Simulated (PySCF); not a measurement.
Isomers of C7H10S, mass 126.050 u with the commonest isotopes. Level of theory: PBE0-D3(BJ)/def2-SVP geometry optimisation, gas phase (PySCF). One conformer each, none proved a minimum here; rigid rotors.

Task: Order these by dipole moment, largest first.
A. `[CH3:1][CH:2]([CH3:3])[c:4]1[cH:5][cH:6][cH:7][s:8]1` with C1–C2–C4–C5 116°
B. `[CH2:1]=[CH:2][C@@H:3]1[CH2:4][CH2:5][C:6](=[S:7])[CH2:8]1` with C1–C2–C3–C4 -123°, C2–C3–C4–C5 -163°, C3–C4–C5–C6 31°, C4–C5–C6–S7 169°, C5–C6–C8–C3 -13°
C. `[CH3:1][C:2](=[S:3])[C@H:4]1[CH:5]=[C:6]([CH3:7])[CH2:8]1` with C1–C2–C4–C5 -28°

Result: C (3.55 D), B (2.70 D), A (0.66 D).

Task: Order these by rotational constant B, smallest first.
A. `[CH3:1][C:2](=[S:3])[C@H:4]1[CH:5]=[C:6]([CH3:7])[CH2:8]1` with C1–C2–C4–C5 -28°
B. `[CH3:1][CH:2]([CH3:3])[c:4]1[cH:5][cH:6][cH:7][s:8]1` with C1–C2–C4–C5 116°
C. `[CH2:1]=[CH:2][C@@H:3]1[CH2:4][CH2:5][C:6](=[S:7])[CH2:8]1` with C1–C2–C3–C4 -123°, C2–C3–C4–C5 -163°, C3–C4–C5–C6 31°, C4–C5–C6–S7 169°, C5–C6–C8–C3 -13°

Result: C (868.0 MHz), A (885.6 MHz), B (1252 MHz).

Task: Order these by out-of-plane moment Σ m c² = (Ia + Ib − Ic)/2, smallest first.
A. `[CH3:1][CH:2]([CH3:3])[c:4]1[cH:5][cH:6][cH:7][s:8]1` with C1–C2–C4–C5 116°
B. `[CH3:1][C:2](=[S:3])[C@H:4]1[CH:5]=[C:6]([CH3:7])[CH2:8]1` with C1–C2–C4–C5 -28°
C. `[CH2:1]=[CH:2][C@@H:3]1[CH2:4][CH2:5][C:6](=[S:7])[CH2:8]1` with C1–C2–C3–C4 -123°, C2–C3–C4–C5 -163°, C3–C4–C5–C6 31°, C4–C5–C6–S7 169°, C5–C6–C8–C3 -13°

Result: C (15.69 u·Å²), B (37.00 u·Å²), A (54.56 u·Å²).

| SMILES | point group | Ia (u·Å²) | Ib (u·Å²) | Ic (u·Å²) | κ | μa (D) | μb (D) | μc (D) |
| --- | --- | --- | --- | --- | --- | --- | --- | --- |
| CC(=S)[C@H]1C=C(C)C1 | C1 | 111.93 | 570.67 | 608.61 | -0.97 | 3.39 | 1.00 | 0.27 |
| C=C[C@@H]1CCC(=S)C1 | C1 | 112.12 | 582.21 | 662.95 | -0.94 | 2.49 | 1.04 | 0.02 |
| CC(C)c1cccs1 | Cs | 153.58 | 403.70 | 448.17 | -0.89 | 0.37 | 0.54 | 0.00 |

Cost: 3 timed runs behind this (PBE0-D3(BJ)/def2-SVP geometry optimisation; inputs of 18 atoms) took 47 s to 5.1 min of wall time each, on one thread of Arm Neoverse N1 (where recorded). Some hosts were shared with other jobs.
